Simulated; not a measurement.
Reactions of H₃PSe (`P[SeH]`).

Isolated molecules relaxed with PBE0-D4/def2-TZVP; ΔE leaves out vibrations. CCSD(T)/CBS adds triple-zeta CCSD(T) − MP2 to the extrapolated MP2 energy (def2 sets, frozen cores). This one scheme is used for every species. Elements past krypton have def2 core potentials. For Ga, In, Mo, Se, Zr outer-core shells are correlated without core-valence functions, which leaves a few kJ/mol of doubt a bond. Scalar relativity is left out up to krypton. Each species was taken in one conformer, which may not be the lowest. Close contacts that the SMILES don't draw, and that count in the energies: H···Zr 2.61 Å in `C[S][Zr]([F])([F])[Cl]`.

```json
{"reaction": "`P[SeH]` + `O[SiH]([SiH3])[GaH2]` → `O[SiH]([SiH3])P` + `[GaH2][SeH]`", "HF/CBS(def2) (kcal/mol)": "-29.1", "CCSD(T)/CBS(def2) (kcal/mol)": "-28.2"}
{"reaction": "`P[SeH]` + `C[S][Zr]([F])([F])[Cl]` → `[F][Zr]([F])([Cl])[SeH]` + `CSP`", "HF/CBS(def2) (kcal/mol)": "-2.5", "CCSD(T)/CBS(def2) (kcal/mol)": "-0.4"}
{"reaction": "`P[SeH]` + `SC1BO1` → `[SeH]C1BO1` + `PS`", "HF/CBS(def2) (kcal/mol)": "3.0", "CCSD(T)/CBS(def2) (kcal/mol)": "2.7"}
{"reaction": "`P[SeH]` + `OB(F)F` → `FB(F)OP` + H₂Se", "HF/CBS(def2) (kcal/mol)": "7.0", "CCSD(T)/CBS(def2) (kcal/mol)": "11.0"}
{"reaction": "`P[SeH]` + H₂S → `PS` + H₂Se", "HF/CBS(def2) (kcal/mol)": "2.9", "CCSD(T)/CBS(def2) (kcal/mol)": "3.1"}
{"reaction": "`P[SeH]` + `CC(C)=N` → `CC(=N)C[SeH]` + PH₃", "HF/CBS(def2) (kcal/mol)": "17.0", "CCSD(T)/CBS(def2) (kcal/mol)": "14.7"}
{"reaction": "`P[SeH]` + `OCS` → `OCSP` + H₂Se", "HF/CBS(def2) (kcal/mol)": "2.0", "CCSD(T)/CBS(def2) (kcal/mol)": "-0.4"}
{"reaction": "`P[SeH]` + `N[SiH2]O[SiH2][SiH3]` → `N[SiH2]OP` + `[SiH3][SiH2][SeH]`", "HF/CBS(def2) (kcal/mol)": "15.5", "CCSD(T)/CBS(def2) (kcal/mol)": "15.3"}
{"reaction": "`P[SeH]` + `C[O][Mo](=[O])([OH])([Cl])[Cl]` → `C[Se]P` + `[O]=[Mo]([OH])([OH])([Cl])[Cl]`", "HF/CBS(def2) (kcal/mol)": "-4.7", "CCSD(T)/CBS(def2) (kcal/mol)": "-6.5"}
{"reaction": "`P[SeH]` + `[SH][InH2]` → `PS` + `[SeH][InH2]`", "HF/CBS(def2) (kcal/mol)": "-2.7", "CCSD(T)/CBS(def2) (kcal/mol)": "-2.1"}
```

Largest T1 diagnostic: 0.024, for `[O]=[Mo]([OH])([OH])([Cl])[Cl]`.

Wall-clock times of runs on species here (3 to 14 atoms): PBE0-D4/def2-TZVP relaxation (27 runs), 0.6 to 86 s each on 2 to 4 threads, plus one NVIDIA H100 GPU for 4 of the runs; PBE0-D4/def2-TZVP vibrational analysis (24 runs), 2.9 s to 4.8 min each on 2 to 4 threads, plus one NVIDIA H100 GPU for 2 of the runs. They ran on various AMD EPYC, Arm Neoverse and Intel Xeon processors (where recorded). Some hosts and some GPUs were shared with other jobs. The program was a development build.
